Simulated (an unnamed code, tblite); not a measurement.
Series InX3: gap (eV) at several levels, gas phase, relaxed structures; the unnamed code, xTB through tblite. Core potentials for I, In in the def2 sets, no spin–orbit coupling. A dash marks a value that wasn't run or was left out as unsound. The structures are stationary points that may keep the symmetry of their start.

```json
{"species": "InF3", "state": "singlet", "geometry": "PBE0-D4/def2-TZVP", "GFN1-xTB": "4.04", "GFN2-xTB": "2.92", "PBE-D4/def2-SVP": "4.70", "r2SCAN-D4/def2-TZVP": "5.50", "PBE0-D4/def2-TZVP": "7.73", "HSE06-D4/def2-TZVP": "6.94"}
{"species": "InCl3", "state": "singlet", "geometry": "PBE0-D4/def2-SVP", "GFN1-xTB": "4.49", "GFN2-xTB": "2.95", "PBE-D4/def2-SVP": "3.96", "r2SCAN-D4/def2-TZVP": "4.58", "PBE0-D4/def2-TZVP": "6.33", "HSE06-D4/def2-TZVP": "5.56"}
{"species": "InH3", "state": "singlet", "geometry": "PBE0-D4/def2-TZVP", "GFN1-xTB": "7.30", "GFN2-xTB": "4.86", "PBE-D4/def2-SVP": "4.34", "r2SCAN-D4/def2-TZVP": "4.99", "PBE0-D4/def2-TZVP": "6.28", "HSE06-D4/def2-TZVP": "5.52"}
{"species": "In(OH)3 (InO3H3)", "state": "singlet", "geometry": "r2SCAN-D4/def2-SVP", "GFN1-xTB": "4.94", "GFN2-xTB": "3.49", "PBE-D4/def2-SVP": "3.85", "r2SCAN-D4/def2-TZVP": "4.60", "PBE0-D4/def2-TZVP": "6.61", "HSE06-D4/def2-TZVP": "–"}
{"species": "In(NH2)3 (InN3H6)", "state": "singlet", "geometry": "PBE-D4/def2-SVP", "GFN1-xTB": "3.57", "GFN2-xTB": "2.81", "PBE-D4/def2-SVP": "3.47", "r2SCAN-D4/def2-TZVP": "4.06", "PBE0-D4/def2-TZVP": "5.70", "HSE06-D4/def2-TZVP": "4.93"}
{"species": "InMe3 (C3H9In)", "state": "singlet", "geometry": "r2SCAN-D4/def2-SVP", "GFN1-xTB": "5.26", "GFN2-xTB": "4.25", "PBE-D4/def2-SVP": "4.26", "r2SCAN-D4/def2-TZVP": "4.76", "PBE0-D4/def2-TZVP": "6.13", "HSE06-D4/def2-TZVP": "5.38"}
```

(1) Estimate the rows for InBr3 (singlet, PBE0-D4/def2-SVP geometry); InI3 (singlet, PBE0-D4/def2-SVP geometry).

(1) 
```csv
species,state,geometry,GFN1-xTB,GFN2-xTB,PBE-D4/def2-SVP,r2SCAN-D4/def2-TZVP,PBE0-D4/def2-TZVP,HSE06-D4/def2-TZVP
InBr3,singlet,PBE0-D4/def2-SVP,3.80,2.82,3.47,4.01,5.61,–
InI3,singlet,PBE0-D4/def2-SVP,3.69,2.92,2.79,3.28,4.70,3.95
```

Over the 6 species that have every level, the mean is 4.73 at GFN1-xTB, 3.45 at GFN2-xTB, 3.92 at PBE-D4/def2-SVP, 4.53 at r2SCAN-D4/def2-TZVP, 6.14 at PBE0-D4/def2-TZVP, 5.38 at HSE06-D4/def2-TZVP. Orbital gaps grow with the share of exact exchange and aren't one observable across functionals.

Time and hardware: 123 timed runs behind this (inputs of 4 to 13 atoms), on 1 to 4 threads of various AMD EPYC and Arm Neoverse processors. Among them: PBE0-D4/def2-TZVP relaxation in the unnamed code (2 runs, 4 atoms), 2.1 to 2.4 s each on 4 threads; PBE0-D4/def2-TZVP single point in the unnamed code (24 runs, 4 to 13 atoms), 0.3 to 25 s each on 2 to 4 threads; PBE0-D4/def2-SVP relaxation in the unnamed code (3 runs, 4 atoms), 3.7 to 16 s each on 2 to 4 threads. The hosts were shared with other jobs. The unnamed code was a development build.
